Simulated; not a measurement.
Values are calculated unless marked as measured or tabulated.
Species: Sn+. Configuration: [Kr] 4d10 5p1 4f2 (not the ground configuration).

Code: a radial shooting solver on a logarithmic mesh with Libxc functionals. Model: scalar-relativistic Kohn-Sham, LDA (Slater exchange, Perdew-Wang correlation), spin-polarised, spherical densities, finite nucleus; open shells are filled with parallel spins first (spin-orbit coupling, left out, can overturn this in heavy ions); Fermi nuclear charge, rms radius 4.6519 fm.

Energy parts (eV):
| part | energy |
|---|---|
| total | -167892.717 |
| kinetic | 175237.677 |
| electron-nucleus | -405191.527 |
| Hartree | 66381.085 |
| exchange-correlation | -4319.952 |

Orbitals (lengths in bohr, moments of r in powers of bohr; r(90%) holds 90 % of the orbital's charge):
[
 {"orbital": "1s up", "occ.": "1", "eigenvalue (eV)": "-28998.97", "<r^2>": "0.001145", "<r>": "0.02908", "r(90%)": "0.0522"},
 {"orbital": "1s down", "occ.": "1", "eigenvalue (eV)": "-28998.94", "<r^2>": "0.001145", "<r>": "0.02908", "r(90%)": "0.0522"},
 {"orbital": "2s up", "occ.": "1", "eigenvalue (eV)": "-4395.978", "<r^2>": "0.01861", "<r>": "0.1256", "r(90%)": "0.194"},
 {"orbital": "2s down", "occ.": "1", "eigenvalue (eV)": "-4395.968", "<r^2>": "0.01861", "<r>": "0.1256", "r(90%)": "0.194"},
 {"orbital": "2p up", "occ.": "3", "eigenvalue (eV)": "-3950.985", "<r^2>": "0.01467", "<r>": "0.1096", "r(90%)": "0.178"},
 {"orbital": "2p down", "occ.": "3", "eigenvalue (eV)": "-3950.964", "<r^2>": "0.01467", "<r>": "0.1096", "r(90%)": "0.178"},
 {"orbital": "3s up", "occ.": "1", "eigenvalue (eV)": "-864.1228", "<r^2>": "0.1321", "<r>": "0.3399", "r(90%)": "0.500"},
 {"orbital": "3s down", "occ.": "1", "eigenvalue (eV)": "-864.0954", "<r^2>": "0.1321", "<r>": "0.3399", "r(90%)": "0.500"},
 {"orbital": "3p up", "occ.": "3", "eigenvalue (eV)": "-718.6570", "<r^2>": "0.1327", "<r>": "0.3381", "r(90%)": "0.508"},
 {"orbital": "3p down", "occ.": "3", "eigenvalue (eV)": "-718.6273", "<r^2>": "0.1327", "<r>": "0.3381", "r(90%)": "0.508"},
 {"orbital": "3d up", "occ.": "5", "eigenvalue (eV)": "-493.9524", "<r^2>": "0.1177", "<r>": "0.3148", "r(90%)": "0.496"},
 {"orbital": "3d down", "occ.": "5", "eigenvalue (eV)": "-493.9264", "<r^2>": "0.1177", "<r>": "0.3148", "r(90%)": "0.496"},
 {"orbital": "4s up", "occ.": "1", "eigenvalue (eV)": "-153.7470", "<r^2>": "0.7574", "<r>": "0.8179", "r(90%)": "1.18"},
 {"orbital": "4s down", "occ.": "1", "eigenvalue (eV)": "-153.6771", "<r^2>": "0.7568", "<r>": "0.8177", "r(90%)": "1.18"},
 {"orbital": "4p up", "occ.": "3", "eigenvalue (eV)": "-109.6274", "<r^2>": "0.8943", "<r>": "0.8845", "r(90%)": "1.30"},
 {"orbital": "4p down", "occ.": "3", "eigenvalue (eV)": "-109.5384", "<r^2>": "0.8925", "<r>": "0.8838", "r(90%)": "1.30"},
 {"orbital": "4d up", "occ.": "5", "eigenvalue (eV)": "-45.7025", "<r^2>": "1.387", "<r>": "1.084", "r(90%)": "1.68"},
 {"orbital": "4d down", "occ.": "5", "eigenvalue (eV)": "-45.4858", "<r^2>": "1.368", "<r>": "1.077", "r(90%)": "1.66"},
 {"orbital": "4f up", "occ.": "2", "eigenvalue (eV)": "-3.3374", "<r^2>": "38.56", "<r>": "5.752", "r(90%)": "8.86"},
 {"orbital": "4f down", "occ.": "0", "eigenvalue (eV)": "-2.3546", "<r^2>": "58.40", "<r>": "7.068", "r(90%)": "10.9"},
 {"orbital": "5s up", "occ.": "0", "eigenvalue (eV)": "-27.2447", "<r^2>": "5.153", "<r>": "2.141", "r(90%)": "3.09"},
 {"orbital": "5s down", "occ.": "0", "eigenvalue (eV)": "-25.9854", "<r^2>": "5.046", "<r>": "2.118", "r(90%)": "3.06"},
 {"orbital": "5p up", "occ.": "1", "eigenvalue (eV)": "-18.2845", "<r^2>": "7.313", "<r>": "2.544", "r(90%)": "3.72"},
 {"orbital": "5p down", "occ.": "0", "eigenvalue (eV)": "-16.8159", "<r^2>": "7.223", "<r>": "2.525", "r(90%)": "3.70"},
 {"orbital": "5d up", "occ.": "0", "eigenvalue (eV)": "-7.8750", "<r^2>": "17.34", "<r>": "3.900", "r(90%)": "5.80"},
 {"orbital": "5d down", "occ.": "0", "eigenvalue (eV)": "-6.4193", "<r^2>": "18.85", "<r>": "4.049", "r(90%)": "6.10"},
 {"orbital": "5f up", "occ.": "0", "eigenvalue (eV)": "-1.3574", "<r^2>": "164.4", "<r>": "11.84", "r(90%)": "17.7"},
 {"orbital": "5f down", "occ.": "0", "eigenvalue (eV)": "-1.0568", "<r^2>": "244.9", "<r>": "14.41", "r(90%)": "21.6"},
 {"orbital": "6p up", "occ.": "0", "eigenvalue (eV)": "-5.8532", "<r^2>": "38.53", "<r>": "5.873", "r(90%)": "8.33"},
 {"orbital": "6p down", "occ.": "0", "eigenvalue (eV)": "-4.8854", "<r^2>": "43.39", "<r>": "6.227", "r(90%)": "8.90"}
]

The highest occupied level is 4f up at -3.337 eV. The configuration is held as typed, so some empty levels lie below it. The electron density at the nucleus is 1.957e+05 e/bohr^3 (large components only). Summed over all electrons, <r^2> = 107.5 bohr^2, which gives a Langevin (diamagnetic) susceptibility term of -85.1 x 10^-6 cm^3/mol. The spin density at the nucleus is -0.1776 e/bohr^3 (1s -0.0914, 2s 0.0339, 3s -0.0110, 4s -0.1091).

Cost: the calculation behind this took 0.21 s (wall time) on one thread (processor not recorded).
